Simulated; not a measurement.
```yaml
crystal:
  periodic: [false, false, false]
  atoms:
    - {symbol: C, position_ang: [-0.403783, 1.164550, -1.075155]}
    - {symbol: S, position_ang: [0.703413, 0.901518, 0.331822]}
    - {symbol: B, position_ang: [0.344539, -0.794794, 0.786457]}
    - {symbol: O, position_ang: [1.020068, -1.327190, 1.834662]}
    - {symbol: H, position_ang: [-0.981026, 0.262810, -1.273147]}
    - {symbol: H, position_ang: [-1.081917, 1.986891, -0.850434]}
    - {symbol: H, position_ang: [0.186259, 1.417717, -1.955134]}
    - {symbol: H, position_ang: [-0.472556, -1.421684, 0.168153]}
    - {symbol: H, position_ang: [0.773502, -2.236017, 2.015776]}
basis:
  gaussian: {orbitals: def2-TZVPP, nuclear_model: gaussian}
hamiltonian: {xc: {name: TPSS}}
accuracy: high
```

```sh
$ dft run in.yaml --threads 2 --pin off --events-out ev --progress --plain --max-ram 4352MiB
```

Shortened log:

```
Error: YAML parse error: error: line 15 column 19: hamiltonian.xc: no functional is named "TPSS"; the names, which are not case-sensitive, are SVWN5, SPW92, PBE, PBE0, PBEsol, revPBE, revPBE0, RPBE, rPW86-PBE, HSE06, wPBEh, LC-wPBE, HISS, HF, BLYP, B3LYP, B3LYP5, BHLYP, CAM-B3LYP, r2SCAN, r2SCANh, r2SCAN0, r2SCAN50, B97, wB97, wB97X, wB97X-V, B97M-V, wB97M-V, B2PLYP, B2GP-PLYP, PBE0-DH, PBE-QIDH
13 | basis:
14 |   gaussian: {orbitals: def2-TZVPP, nuclear_model: gaussian}
15 | hamiltonian: {xc: {name: TPSS}}
16 | accuracy: high
```

Something in this input is off. What?

The method's name isn't one that the program takes here. The input was rejected before any iteration.

HSE06 is defined as in plane-wave codes.
